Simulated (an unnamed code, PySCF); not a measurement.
C2H3ClF2Si, SMILES [Si](C=C)(F)(F)Cl.

The structure is a stationary point at B3LYP-D3(BJ)/def2-SVP. Other conformers were not sampled.

Vertical ionisation energy (IE) and electron affinity (EA) in eV. Rows of orbital energies are one-electron estimates. Where ΔSCF, EOM or ADC give a negative EA the extra electron is unbound and the value depends on the basis.

```tsv
level	IE	EA
−ε(HOMO), −ε(LUMO), HF/def2-TZVP (PySCF)	11.24	-2.51
−ε(HOMO), −ε(LUMO), PBE/def2-TZVP (PySCF)	7.62	2.30
ΔSCF, PBE0/def2-SVPD (unnamed code), final states of multiplicity 2 and 2	11.02	-0.56
ΔSCF, PBE/def2-SVPD (unnamed code), final states of multiplicity 2 and 2	(withheld)	(withheld)
```

Question: Fill in the missing entries. (Estimate from the structure and the level; the computed values follow.)

Answer: 
- ΔSCF, PBE/def2-SVPD (unnamed code), final states of multiplicity 2 and 2, IE: 10.76
- ΔSCF, PBE/def2-SVPD (unnamed code), final states of multiplicity 2 and 2, EA: -0.51

Question: What vertical singlet–triplet gap does ΔSCF give with PBE0/def2-SVPD (unnamed code) and with PBE/def2-SVPD (unnamed code)? (Estimate from the structure and the level; the computed values follow.)

Answer: 4.09 and 4.27 eV (triplet above singlet where positive).
